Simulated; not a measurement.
Reaction (formal exchange of groups at the Si–C bond): `CBNC[SiH3]` + `C#CC[SiH3]` → `C#CC([SiH3])[SiH3]` + `CBNC`

Program: an electronic-structure code. Geometries: PBE0-D4/def2-TZVP. ΔE: electronic, gas phase. CBS: MP2 limit from def2 TZ/QZ plus the TZ coupled-cluster correction, frozen cores. Each species was taken in one conformer, which may not be the lowest.

`CBNC[SiH3]`:

Cartesian coordinates in Å:
```
C -0.866 -1.836 1.732
B -0.750 -0.403 1.104
N -0.418 -0.215 -0.234
C -0.245 1.050 -0.922
Si 1.542 1.317 -1.477
H -0.174 -1.942 2.574
H -0.668 -2.651 1.030
H -1.866 -1.990 2.152
H -0.945 0.587 1.760
H -0.234 -1.023 -0.811
H -0.918 1.126 -1.784
H -0.527 1.854 -0.237
H 2.435 1.401 -0.292
H 1.970 0.161 -2.314
H 1.664 2.563 -2.282
```

`C#CC[SiH3]`:

```xyz
10

C    -0.415   -2.282    0.500
C    -0.612   -1.112    0.313
C    -0.784    0.303    0.076
Si    0.867    1.120   -0.358
H    -0.256   -3.320    0.668
H    -1.489    0.475   -0.745
H    -1.199    0.796    0.962
H     1.423    0.502   -1.587
H     1.821    0.946    0.765
H     0.644    2.572   -0.594
```

`C#CC([SiH3])[SiH3]`:

Cartesian coordinates in Å:
```
C -1.319 -1.006 -1.996
C -0.737 -0.295 -1.219
C -0.030 0.502 -0.248
Si -0.948 0.460 1.406
Si 1.751 -0.117 -0.087
H -1.836 -1.623 -2.692
H 0.017 1.550 -0.569
H -2.333 0.963 1.226
H -0.230 1.324 2.380
H -0.983 -0.934 1.913
H 1.742 -1.514 0.412
H 2.427 -0.059 -1.407
H 2.478 0.749 0.880
```

`CBNC`:

```xyz
12

C     1.737   -0.796    0.582
B     0.468   -0.446   -0.273
N    -0.510    0.426    0.188
C    -1.714    0.825   -0.500
H     1.773   -0.299    1.556
H     2.651   -0.534    0.038
H     1.798   -1.876    0.754
H     0.300   -0.926   -1.364
H    -0.400    0.846    1.099
H    -1.749    0.327   -1.469
H    -2.612    0.547    0.060
H    -1.743    1.906   -0.671
```

```tsv
species	CCSD/CBS(def2) energy (Eh)
`CBNC[SiH3]`	-450.70283
`C#CC[SiH3]`	-406.74537
`C#CC([SiH3])[SiH3]`	-697.02118
`CBNC`	-160.43447
```

(1) Work out ΔE.

Largest T1 diagnostic among the species: 0.012.

## Answers

(1) ΔE = (-697.02118) + (-160.43447) − (-450.70283) − (-406.74537) = -0.00745 Eh = -4.7 kcal/mol. CCSD(T)/CBS gives -4.9 kcal/mol.

In def2-TZVPP, CCSD(T) changes the Hartree–Fock value by −1.1 kcal/mol (the triples alone add −0.3 kcal/mol) and MP2 changes it by −2.0 kcal/mol. The D4 term adds −1.2 kcal/mol with B3LYP and −0.6 kcal/mol with PBE0; it sums over pairs of atoms, weighted by their polarisabilities, and B3LYP, whose exchange is more repulsive, gets the larger term.

B3LYP here is the variant with VWN-RPA as its local correlation; programs differ in this.

Wall times of runs on species here (10 to 15 atoms): PBE0-D4/def2-TZVPP single point (4 runs), 2.3 to 4.1 s each on 2 to 4 threads; PBE0-D4/def2-TZVP relaxation (4 runs), 17 to 24 s each on 2 to 4 threads; PBE0-D4/def2-TZVP vibrational analysis (2 runs), 1.9 to 3.1 min each on 2 threads; CCSD(T)/def2-TZVPP single point (4 runs), 52 s to 3.5 min each on 2 to 4 threads. They ran on various AMD EPYC, Arm Neoverse and Intel Xeon processors (where recorded). Some hosts were shared, so the times are rough. The program was a development build.
